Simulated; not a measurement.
Geometry (Å), basis cc-pVQZ:
```xyz
6

Ge     0.00000     0.00000     0.00000
H      0.01334    -0.02292     1.72509
H     -0.01334     0.02292    -1.72509
H      1.59004     0.02109    -0.01202
H     -0.81314     1.36639     0.02445
H     -0.77690    -1.38748    -0.01243
```

Output of a run of the program:

```
Functional definition: HF
integrals: 0.18 GiB planned
356 factors; integrals over basis functions are off by at most 7.4e0 eV
mean field: 0.47 GiB planned
mean field evaluation 1: about -56550.3001 eV, gradient 1.7e1 eV
mean field evaluation 2: about -56551.1791 eV, gradient 9.2e0 eV
mean field evaluation 4: about -56551.3016 eV, gradient 3.6e-1 eV
mean field evaluation 8: about -56551.3016 eV, gradient 2.9e-6 eV
mean field -56551.30155366 eV, -2078.2220002480 hartree, gradient 2.9e-6 eV, S^2 0.000000; 0 other end points of the search recorded, 0 dependent functions left out
14 core orbitals not correlated
501 factors; their error is unknown
reference -56551.30155366 eV, -2078.2220002480 hartree; 5, 5 occupied and 199, 199 virtual orbitals, 501 factors
second order -5.16008887 eV of doubles, -0.00000000 eV of singles
Total energy: -56556.46164253 eV, -2078.4116300165 hartree
```

Problem. Write an input that produces this run.

Solution. This is not unique; one that fits is 
Input:
```yaml
crystal:
  periodic: [false, false, false]
  atoms:
    - {symbol: Ge, position_ang: [-0.00000000, -0.00000000, -0.00000000]}
    - {symbol: H, position_ang: [0.01334437, -0.02292427, 1.72509255]}
    - {symbol: H, position_ang: [-0.01334437, 0.02292427, -1.72509255]}
    - {symbol: H, position_ang: [1.59004196, 0.02108846, -0.01201945]}
    - {symbol: H, position_ang: [-0.81314366, 1.36639026, 0.02444761]}
    - {symbol: H, position_ang: [-0.77689830, -1.38747872, -0.01242816]}
basis:
  gaussian:
    orbitals: cc-pVQZ
    fitting: {mean_field: def2-universal-jkfit, correlation: cc-pVQZ-RIFIT.json}
total_charge: -1
magnetization: {spin_polarized: false}
correlation: {method: mp2, electrons: outside_noble_gas}
```
A basis named .json is the Basis Set Exchange file of that set.
